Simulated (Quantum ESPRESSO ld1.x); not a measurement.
ld1.x (Quantum ESPRESSO 7.5) input

```
 &input
    zed=100.0,
    iswitch=1,
    rel=2,
    dft='RXC-VWN',
    config='[Hg] 5f12 6p5.75 7s1.25',
    rel_dist='average',
    verbosity='high',
    lsmall=.true.,
    prefix='ld1',
    max_out_wfc=37,
    file_charge='ld1.rho',
 /
```

Command: `OMP_NUM_THREADS=1 ld1.x < ld1.in > ld1.out`

Output (excerpt):

```
     Program LD1 v.7.5 starts

     --------------------------- All-electron run ----------------------------

     dirac relativistic calculation

     atomic number is100.00
     dft =RXC-VWN   lsd =0 sic =0 latt =0  beta=0.20 tr2=1.0E-14
     Exchange-correlation= RXC-VWN
                           (   3   2   0   0   0   0   0)
     mesh =2153 r(mesh) = 100.56757 a.u. xmin = -8.00 dx = 0.00800
     1 Ry =  13.60569312 eV, c = 137.03599908

     n l j   nl                  e(Ry)          e(Ha)          e(eV)
     Spin orbit split results
     1 0 0.5 1S 1( 2.00)  -10391.635491350   -5195.817745675-141385.4035413
     2 0 0.5 2S 1( 2.00)   -2006.805780850   -1003.402890425 -27303.9836117
     2 1 0.5 2P 1( 2.00)   -1939.078891750    -969.539445875 -26382.5123424
     2 1 1.5 2P 1( 4.00)   -1516.106075263    -758.053037631 -20627.6740019
     3 0 0.5 3S 1( 2.00)    -520.354200211    -260.177100106  -7079.7795633
     3 1 0.5 3P 1( 2.00)    -489.871955928    -244.935977964  -6665.0475019
     3 1 1.5 3P 1( 4.00)    -390.117569335    -195.058784667  -5307.8199303
     4 0 0.5 4S 1( 2.00)    -139.060329958     -69.530164979  -1892.0121750
     4 1 0.5 4P 1( 2.00)    -125.040543881     -62.520271941  -1701.2632680
     4 1 1.5 4P 1( 4.00)     -97.917130234     -48.958565117  -1332.2304254
     3 2 1.5 3D 1( 4.00)    -344.105131492    -172.052565746  -4681.7888211
     3 2 2.5 3D 1( 6.00)    -324.835612620    -162.417806310  -4419.6136607
     5 0 0.5 5S 1( 2.00)     -32.359940242     -16.179970121   -440.2794164
     5 1 0.5 5P 1( 2.00)     -26.583710634     -13.291855317   -361.6898090
     5 1 1.5 5P 1( 4.00)     -19.509826297      -9.754913148   -265.4447095
     4 2 1.5 4D 1( 4.00)     -76.288008710     -38.144004355  -1037.9512355
     4 2 2.5 4D 1( 6.00)     -71.450914084     -35.725457042   -972.1392104
     6 0 0.5 6S 1( 2.00)      -4.961673393      -2.480836697    -67.5070056
     5 2 1.5 5D 1( 4.00)     -11.185102772      -5.592551386   -152.1810759
     5 2 2.5 5D 1( 6.00)     -10.135594323      -5.067797162   -137.9017860
     4 3 2.5 4F 1( 6.00)     -42.791516327     -21.395758163   -582.2082394
     4 3 3.5 4F 1( 8.00)     -41.441642584     -20.720821292   -563.8422715
     5 3 2.5 5F 1( 5.14)      -1.044088584      -0.522044292    -14.2055489
     5 3 3.5 5F 1( 6.86)      -0.898686755      -0.449343378    -12.2272562
     6 1 0.5 6P 1( 1.92)      -3.253921953      -1.626960976    -44.2718635
     6 1 1.5 6P 1( 3.83)      -2.177598478      -1.088799239    -29.6277366
     7 0 0.5 7S 1( 1.25)      -0.751586656      -0.375793328    -10.2258574
     Averaged results
     1 0     1S 1( 2.00)  -10391.635491350   -5195.817745675-141385.4035413
     2 0     2S 1( 2.00)   -2006.805780850   -1003.402890425 -27303.9836117
     2 1     2P 1( 6.00)   -1657.097014092    -828.548507046 -22545.9534488
     3 0     3S 1( 2.00)    -520.354200211    -260.177100106  -7079.7795633
     3 1     3P 1( 6.00)    -423.369031533    -211.684515766  -5760.2291208
     4 0     4S 1( 2.00)    -139.060329958     -69.530164979  -1892.0121750
     4 1     4P 1( 6.00)    -106.958268116     -53.479134058  -1455.2413730
     3 2     3D 1(10.00)    -332.543420169    -166.271710085  -4524.4837249
     5 0     5S 1( 2.00)     -32.359940242     -16.179970121   -440.2794164
     5 1     5P 1( 6.00)     -21.867787743     -10.933893871   -297.5264093
     4 2     4D 1(10.00)     -73.385751934     -36.692875967   -998.4640204
     6 0     6S 1( 2.00)      -4.961673393      -2.480836697    -67.5070056
     5 2     5D 1(10.00)     -10.555397703      -5.277698851   -143.6135019
     4 3     4F 1(14.00)     -42.020159903     -21.010079951   -571.7134006
     5 3     5F 1(12.00)      -0.961001825      -0.480500912    -13.0750959
     6 1     6P 1( 5.75)      -2.536372970      -1.268186485    -34.5091123
     7 0     7S 1( 1.25)      -0.751586656      -0.375793328    -10.2258574

     final scf error:  2.9E-15 reached in  31 iterations

     Etot =  -69624.289928 Ry,  -34812.144964 Ha, -947286.722672 eV

     Ekin =   89801.440820 Ry,   44900.720410 Ha, 1221810.845803 eV
     Encl = -184147.646195 Ry,  -92073.823097 Ha,-2505456.363444 eV
     Eh   =   25621.281179 Ry,   12810.640589 Ha,  348595.289133 eV
     Exc  =    -899.365733 Ry,    -449.682866 Ha,  -12236.494164 eV
```

Run on one thread of a shared host, so times are rough (Intel(R) Xeon(R) Processor @ 2.60GHz): 0.75 s of CPU time, 1.1 s wall, 31 iterations on 2153 mesh points.
